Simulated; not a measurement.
InMe3 (C3H9In), relaxed as a singlet with RKS r2SCAN-D4/def2-SVP, starting from the GFN2-xTB geometry. Force threshold 0.02 eV/Å.

In the def2 sets In takes a core potential; there is no spin–orbit coupling.

Start:

```
atom   x (Å)   y (Å)   z (Å)
 In1   0.002  -0.002  -0.009
  C2  -0.834   1.402   1.527
  H3  -0.314   2.358   1.496
  H4  -0.723   0.972   2.523
  H5  -1.895   1.568   1.342
  C6  -0.926  -2.026  -0.278
  H7  -0.208  -2.803  -0.015
  H8  -1.221  -2.168  -1.317
  H9  -1.805  -2.127   0.358
 C10   1.760   0.624  -1.253
 H11   2.013  -0.148  -1.979
 H12   2.622   0.803  -0.611
 H13   1.529   1.548  -1.783
```

| step | energy (eV) | largest force component (eV/Å) | SCF passes |
| --- | --- | --- | --- |
| 1 | -8428.4205 | 0.943 | 17 |
| 2 | -8428.4899 | 0.137 | 18 |
| 3 | -8428.5030 | 0.049 | 18 |
| 4 | -8428.5033 | 0.033 | 20 |
| 5 | -8428.5034 | 0.001 | 13 |

Force components are those of the run's own axes.

End:

```xyz
13

In   -0.003    0.002   -0.005
C    -0.806    1.375    1.485
H    -0.292    2.348    1.476
H    -0.705    0.935    2.490
H    -1.881    1.541    1.307
C    -0.903   -1.966   -0.268
H    -0.168   -2.748   -0.016
H    -1.190   -2.114   -1.322
H    -1.793   -2.105    0.364
C     1.705    0.593   -1.222
H     1.979   -0.177   -1.958
H     2.576    0.786   -0.574
H     1.482    1.530   -1.757
```

By distances, no bond broke or formed. The bond that changes most is In1–C10, from 2.24 to 2.18 Å (atoms count from 1).

No frequencies were taken in this run, so the end may be a saddle point.

Run time 9.5 s (4 threads of AMD EPYC 7R43 on a shared host).
